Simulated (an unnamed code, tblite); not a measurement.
Species of one formula, C$_{2}$H$_{8}$N$_{2}$O$_{2}$W (singlet), each relaxed with r2SCAN-D4/def2-SVP in the unnamed code.

In the def2 sets W takes a core potential; there is no spin–orbit coupling. The xTB rows come from tblite. B3LYP takes the VWN-RPA correlation. Correlated methods freeze 6 core orbitals; core or outer-core shells of W are correlated, in sets that lack core-valence functions.

A: At CCSD(T)/def2-SVP, MP2/def2-TZVP the test of the restricted singlet for broken spin symmetry was undecided. B: At CCSD(T)/def2-SVP, MP2/def2-TZVP the test of the restricted singlet for broken spin symmetry was undecided.

Other spin states weren't relaxed.

A: W(NH)2(OMe)2 (C₂H₈N₂O₂W)

```xyz
15

C     2.276    0.572   -1.925
C    -2.660    0.625    1.318
N     1.016   -0.389    1.609
N    -0.320   -1.804   -0.504
O     1.112    0.724   -1.161
O    -1.519    0.732    0.511
W     0.080   -0.204    0.125
H     1.500   -0.869    2.362
H    -0.338   -2.819   -0.526
H     2.232   -0.347   -2.537
H     3.170    0.527   -1.279
H     2.376    1.438   -2.600
H    -3.234   -0.286    1.073
H    -3.304    1.503    1.145
H    -2.387    0.597    2.388
```

B: W(NMe)2(OH)2 (C2H8N2O2W)

```xyz
15

C    -1.5341    0.8924   -1.7909
C    -0.4619   -1.2629    2.1328
N    -0.2310    0.6712   -1.2696
N     0.4411   -0.6358    1.2328
O     1.9435    1.8114    0.4015
O     2.2164   -1.0390   -1.1141
W     1.0778    0.1992   -0.1849
H    -1.7471    1.9737   -1.8778
H    -1.6308    0.4572   -2.8024
H    -2.3217    0.4430   -1.1580
H    -0.2339   -2.3401    2.2360
H    -0.3862   -0.8139    3.1405
H    -1.5143   -1.1705    1.8047
H     2.1964    1.9370    1.3249
H     2.1858   -1.1229   -2.0756
```

Problem. Estimate their order by electronic energy at ωB97M-V/def2-TZVP, counted from the lowest.

Solution. B (0.00) < A (0.72), in eV.

Problem. Do the other levels pick the same lowest one?

Solution. Not GFN1-xTB. Energies above each level's lowest (eV):

```json
{"level": "GFN1-xTB", "A": "0.00", "B": "0.50"}
{"level": "GFN2-xTB", "A": "0.17", "B": "0.00"}
{"level": "HF/def2-SVP", "A": "0.49", "B": "0.00"}
{"level": "HF/def2-TZVP", "A": "0.56", "B": "0.00"}
{"level": "PBE-D4/def2-SVP", "A": "0.68", "B": "0.00"}
{"level": "PBE-D4/def2-TZVP", "A": "0.80", "B": "0.00"}
{"level": "r2SCAN-D4/def2-TZVP", "A": "0.75", "B": "0.00"}
{"level": "B3LYP-D4/def2-TZVP", "A": "0.70", "B": "0.00"}
{"level": "PBE0-D4/def2-SVP", "A": "0.69", "B": "0.00"}
{"level": "PBE0-D4/def2-TZVP", "A": "0.80", "B": "0.00"}
{"level": "CAM-B3LYP-D4/def2-TZVP", "A": "0.67", "B": "0.00"}
{"level": "ωB97M-V/def2-TZVP", "A": "0.72", "B": "0.00"}
{"level": "MP2/def2-SVP", "A": "0.84", "B": "0.00"}
{"level": "MP2/def2-TZVP", "A": "0.94", "B": "0.00"}
{"level": "CCSD/def2-SVP", "A": "0.66", "B": "0.00"}
{"level": "CCSD(T)/def2-SVP", "A": "0.66", "B": "0.00"}
```
Point groups (tolerance 0.1 Å): A not assigned, B C2. From def2-SVP to def2-TZVP the PBE0 values move by up to 0.11 eV, so results in the small set are rough.

Run times (inputs of 15 atoms): wall time on Arm Neoverse V1. For example: PBE0-D4/def2-SVP single point in the unnamed code (2 runs), 2.8 to 3.1 s each on 4 threads; B3LYP-D4/def2-TZVP single point in the unnamed code (2 runs), 5.5 s each on 4 threads; PBE0-D4/def2-TZVP single point in the unnamed code (2 runs), 5.5 to 7 s each on 4 threads; r2SCAN-D4/def2-TZVP single point in the unnamed code (2 runs), 7 to 7.5 s each on 4 threads; CCSD(T)/def2-SVP single point in the unnamed code (2 runs), 84 to 86 s each on 4 threads. Each time covers all that its run computed. The hosts were shared, and the unnamed code was a development build.
